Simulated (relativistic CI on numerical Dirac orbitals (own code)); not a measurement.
## Ds: q coefficients and field-shift factors

These numbers are calculated, not measured: Dirac-Coulomb-Breit CI, orbitals from a KLI potential per configuration, valence Slater integrals scaled by 0.85, P86 correlation energy added to each configuration, derivatives by finite differences, QED left out (own radial code, finite nucleus).

CI space (outside the closed core [Rn] 5f14): 6d9.7s, 6d8.7s2, 6d7.7s2.7p, 6d10, 6d9.7p, 6d8.7s.7p, 6d7.7s2.7d, 6d9.7d. Levels of other configurations are missing.

With x = (α/α₀)² − 1 an excitation energy changes as ω = ω₀ + qx; K = 2q/ω₀ is the relative enhancement. Terms are leading LS components, so labels can repeat. The field-shift factor is F = δν/δ⟨r²⟩ for the transition from the lowest level.

Lowest level 6d8.7s2 3F_4.

| Level | ω₀ (cm⁻¹) | q (cm⁻¹) | K | F (GHz/fm²) |
| --- | --- | --- | --- | --- |
| 6d8.7s2 1D_2 | 4059.4 | 3198 | 1.58 | -21.4 |
| 6d8.7s2 3F_3 | 14405.5 | 7891 | 1.1 | 44.3 |
| 6d8.7s2 3P_0 | 14894.5 | 2995 | 0.402 | -15.1 |
| 6d7.7s2.7p 5D°_4 | 16091.3 | -79470 | -9.88 | 187 |
| 6d7.7s2.7p 3G°_5 | 19154.9 | -75790 | -7.91 | 185 |
| 6d8.7s2 3P_2 | 19772.6 | 9229 | 0.934 | 31.9 |
| 6d7.7s2.7p 3P°_1 | 21029.4 | -68740 | -6.54 | 129 |
| 6d7.7s2.7p 3D°_2 | 22484.2 | -68050 | -6.05 | 130 |
| 6d8.7s2 3P_1 | 23401.4 | 6898 | 0.59 | 50.3 |
| 6d9.7s 3D_3 | 23608.6 | 109000 | 9.24 | -707 |
| 6d7.7s2.7p 3D°_2 | 24453.7 | -62220 | -5.09 | 97.2 |
| 6d8.7s2 1G_4 | 25022.6 | 6315 | 0.505 | 49.4 |
| 6d7.7s2.7p 3F°_3 | 26944.5 | -65060 | -4.83 | 129 |

For a near-neutral ion this model can misplace configurations by up to about 10,000 cm⁻¹ (more where the count of f electrons changes) and terms by 10 to 25 % of their spread. Rates follow the energies as ν³ (E1, M1) or ν⁵ (E2), so they and the lifetimes can be off by large factors. The fine structure of a lone outer electron comes out too small, for d and f at times inverted, and misplaced configurations move strength between like terms.
